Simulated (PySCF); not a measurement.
## Core-level binding energies of B(IMe)H3

Species: B(IMe)H3, C₅H₁₁BN₂.
Bonds: B1–C2, C2–N3, C2–N7, N3–C4, N3–C5, C5–C6, C6–N7, N7–C8. Hydrogens: H17, H18, H19 on B1; H9, H10, H11 on C4; H12 on C5; H13 on C6; H14, H15, H16 on C8.

Computed with delta-SCF UKS SCAN, pcX-2 on the ionised atom, pcseg-1 elsewhere, spin-free X2C in PySCF. These are vertical core ionisation energies against the vacuum level, from separate self-consistent calculations with and without the core hole.

**Question.** Give the core binding energies atom by atom.

**Answer.** 
```tsv
atom(s)	environment	level	binding energy (eV)	above the level's lowest (eV)	count
B1	boron bonded to C and 3 H	B 1s	192.42	0.00	1
C5/C6	carbon bonded to C, N and H	C 1s	291.44	0.00	2
C2	carbon bonded to B and 2 N	C 1s	291.57	+0.13	1
C4/C8	carbon bonded to N and 3 H	C 1s	292.24	+0.80	2
N3/N7	nitrogen bonded to 3 C	N 1s	406.56	0.00	2
```

Lowest listed C 1s: C5/C6, bonded to N, C and H. Highest, 0.80 eV above it: C4/C8, bonded to N and 3 H. The widest gap between neighbouring values is 0.67 eV, between 291.57 and 292.24 eV.

**Question.** Which photon wavelength matches the C 1s of C5/C6 threshold?

**Answer.** λ = hc/E = 12398.42 eV Å / 291.44 eV = 42.542 Å.

Topologically equivalent atoms share the value of their first member; where this conformer doesn't relate them by symmetry, their own values could differ. Geometry: PBE0-D3(BJ)/def2-SVP, one conformer, isolated molecule.

Run time: the PySCF run behind this (19 atoms in its input) took 2.6 min of wall time on one thread of AMD EPYC, with a peak memory of 0.85 GiB. The host was shared, so the time is rough.
